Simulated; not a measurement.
Reactions of C5H7F (`CC1=C(F)C1C`).

Program: an electronic-structure code. Geometries: PBE0-D4/def2-TZVP. ΔE: electronic, gas phase. CCSD(T)/CBS adds triple-zeta CCSD(T) − MP2 to the extrapolated MP2 energy (def2 sets, frozen cores). This one scheme is used for every species, atoms too. No spin–orbit coupling; open shells (•) take unrestricted orbitals. Spin–orbit coupling would lower the free atoms: a little for C, F. def2 core potentials past Kr. For Zr outer-core shells are correlated without core-valence functions, so the limit isn't a true one: a few kJ/mol of doubt a bond, and 10 to 20 or more in all where bonds break to atoms. One conformer a species, not always the lowest.

**Question.** Order these by ΔE at CCSD(T)/CBS, lowest first. (An estimate is asked.)
A. `CC1=C(F)C1C` → `CC1=C(F)CC1`
B. `CC1=C(F)C1C` + `C[NH][Zr]([NH]C)([NH]C)[NH]C` → `C[NH][Zr]([NH]C)([NH]C)[N](C)C` + `CC1=C(F)C1`
C. `CC1=C(F)C1C` + H₂ → `CC1=CC1C` + H–F
D. `CC1=C(F)C1C` → `CC1C=C1F` + `[CH2]` (triplet)
E. `CC1=C(F)C1C` → `CC=C=C(C)F`
F. `CC1=C(F)C1C` + H₂ → `CC1C=C1F` + CH₄
G. `CC1=C(F)C1C` → `CC1=C(F)C1` + `[CH2]` (triplet)
H. `CC1=C(F)C1C` → 5 C• + F• + 7 H•

**Answer.** A (-1.33 eV), C (-1.24 eV), E (-0.96 eV), F (-0.49 eV), B (+0.32 eV), G (+4.61 eV), D (+4.73 eV), H (+55.47 eV).

Largest T1 diagnostic: 0.015, for `C[NH][Zr]([NH]C)([NH]C)[NH]C`.

Wall-clock times of runs on species here (2 to 28 atoms): PBE0-D4/def2-TZVP vibrational analysis (7 runs), 0.15 s to 3.1 min each on 2 to 4 threads; PBE0-D4/def2-TZVP relaxation (12 runs), 0.15 s to 2.1 min each on 2 to 4 threads, plus one NVIDIA H100 GPU for 2 of the runs. They ran on AMD EPYC 7R13 or Arm Neoverse V1 (where recorded). Some hosts and some GPUs were shared, and the program was a development build.
